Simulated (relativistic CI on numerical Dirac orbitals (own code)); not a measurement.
# Hs XXXVIII: q coefficients and field-shift factors

Calculated at this level of theory: Dirac-Coulomb-Breit CI, KLI orbitals optimised for each configuration, derivatives by finite differences, unscaled Slater integrals, QED left out (own radial code, finite nucleus).

Configurations in the expansion (outside the closed core [Kr] 4d10 4f14): 5s2.5p6.5d3, 5s2.5p6.5d2.5f, 5s2.5p5.5d4, 5s2.5p6.5d.5f2, 5s2.5p6.5d2.6s, 5s.5p6.5d4, 5s2.5p6.5d.5f.6s, 5s2.5p6.5d2.6p. Levels of other configurations are missing.

With x = (α/α₀)² − 1 an excitation energy changes as ω = ω₀ + qx; K = 2q/ω₀ is the relative enhancement. Terms are leading LS components, so labels can repeat. The field-shift factor is F = δν/δ⟨r²⟩ for the transition from the lowest level.

Lowest level 5s2.5p6.5d3 2D_3/2.

```csv
Level,ω₀ (cm⁻¹),q (cm⁻¹),K,F (GHz/fm²)
5s2.5p6.5d3 4F_5/2,236167,263400,2.23,74.4
5s2.5p6.5d3 4P_3/2,249529,261500,2.1,74.1
5s2.5p6.5d3 4P_1/2,263601,262300,1.99,74.3
5s2.5p6.5d3 2G_7/2,265213,264900,2,75.8
5s2.5p6.5d3 2H_9/2,266073,261800,1.97,77.4
5s2.5p6.5d3 2D_5/2,324108,269000,1.66,78.1
5s2.5p6.5d3 4F_7/2,495223,525100,2.12,151
5s2.5p6.5d3 4F_9/2,510208,527200,2.07,153
5s2.5p6.5d3 4P_3/2,517372,526700,2.04,149
5s2.5p6.5d3 2P_1/2,525331,526500,2,153
5s2.5p6.5d3 4P_5/2,527329,524100,1.99,145
5s2.5p6.5d3 2H_11/2,536546,525800,1.96,156
5s2.5p6.5d3 2D_5/2,553191,530100,1.92,149
```

At this charge energies of transitions that change n are usually good to better than 1 %, and those within a shell (Δn = 0) to a few per cent. Terms inside the open d or f shell come out 10 to 20 % too wide with unscaled integrals.
